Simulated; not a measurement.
The actinium ion Ac9+ is in [Hg]. Method: non-relativistic Kohn-Sham, PBE, spin-polarised, spherical densities, point nucleus; computed with a radial shooting solver on a logarithmic mesh with Libxc functionals. Open shells are filled with parallel spins first. One electron is removed from 5p, 5s, 6s, 5d in turn, with full relaxation. Which removal costs least, and what does each cost?

Answer. 6s 133.52 eV; 5d 204.65 eV; 5p 283.98 eV; 5s 329.58 eV. The 6s electron leaves first.

Time and hardware: 5 timed runs behind this needed 0.29 to 0.3 s of wall time each (median 0.3 s), on one thread (processor not recorded).
